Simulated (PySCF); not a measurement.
Choosing a molecule for a target property.

Species are written as SMILES; each is one conformer at its optimised geometry, gas phase, non-relativistic unless stated. Electronic properties by PySCF.

Dipoles, sizes and rotational constants follow the conformer. The torsions of the flexible species, by atom-mapped SMILES:
- `[CH3:1][CH2:2][CH:3]1[CH2:4][SiH2:5][CH2:6]1`: C1–C2–C3–C4 177°
- `[CH3:1]/[CH:2]=[C:3](\[CH3:4])[CH2:5][SiH3:6]`: C2–C3–C5–Si6 -100°
- `[CH3:1]/[C:2](=[C:3](\[SiH3:4])[CH2:5][OH:6])[CH:7]([Cl:8])[Cl:9]`: C2–C3–C5–O6 158°, C1–C2–C7–Cl8 -128°, H–O6–C5–C3 167°
- `[CH3:1][C:2](=[O:3])[CH2:4][CH2:5][SiH2:6][CH:7]([Cl:8])[Cl:9]`: C1–C2–C4–C5 159°, C2–C4–C5–Si6 36°, C4–C5–Si6–C7 153°, C5–Si6–C7–Cl8 57°

The conformers of `C[C@@]1(F)CC[SiH2]C[C@@H](F)C1` and `CN[SiH2]O[Si@H]1C=C[SiH2]N1` aren't listed.

Question: Wanted: HOMO–LUMO gap between 6 eV and 8.6 eV (PBE0/pcSseg-1) and HOMO energy above -6.5 eV (PBE0/pcSseg-1), at GFN2-xTB geometries. Which candidate meets both?
A. `C[C@H]1C[Si@@H](C)C1`
B. `[SiH2](NC)O[Si@H]1C=C[SiH2]N1`
C. `CCC1C[SiH2]C1`
D. `C[C@@]1(F)CC[SiH2]C[C@@H](F)C1`
E. `C/C=C(\C)C[SiH3]`
F. `C/C(=C(\[SiH3])CO)C(Cl)Cl`

Answer: E. Computed values:
```csv
species,HOMO–LUMO gap,HOMO energy
[SiH2](NC)O[Si@H]1C=C[SiH2]N1,5.90 eV,-6.61 eV
C/C(=C(\[SiH3])CO)C(Cl)Cl,6.25 eV,-7.31 eV
C/C=C(\C)C[SiH3],6.93 eV,-6.43 eV
CCC1C[SiH2]C1,8.35 eV,-7.83 eV
C[C@H]1C[Si@@H](C)C1,8.79 eV,-7.65 eV
C[C@@]1(F)CC[SiH2]C[C@@H](F)C1,9.21 eV,-8.49 eV
```

Question: Wanted: dipole moment below 0.4 D (PBE0/pcSseg-1) and smallest rotational constant above 0.5 GHz (GFN2-xTB), at GFN2-xTB geometries. Which candidate meets both?
A. `CC(=O)CC[SiH2]C(Cl)Cl`
B. `C/C(=C(\[SiH3])CO)C(Cl)Cl`
C. `CCC1C[SiH2]C1`
D. `C[C@H]1C[Si@@H](C)C1`

Answer: C. Computed values:
| species | dipole moment | smallest rotational constant |
| --- | --- | --- |
| CCC1C[SiH2]C1 | 0.27 D | 1.400 GHz |
| C[C@H]1C[Si@@H](C)C1 | 0.45 D | 1.629 GHz |
| C/C(=C(\[SiH3])CO)C(Cl)Cl | 0.70 D | 0.581 GHz |
| CC(=O)CC[SiH2]C(Cl)Cl | 5.48 D | 0.438 GHz |

Cost: 7 timed runs behind this (PBE0/pcSseg-1 NMR shielding; inputs of 18 to 24 atoms) needed 33 s to 2.3 min of wall time each (median 93 s), on one thread of Arm Neoverse N1 (where recorded). Some hosts were shared, so the times are rough.
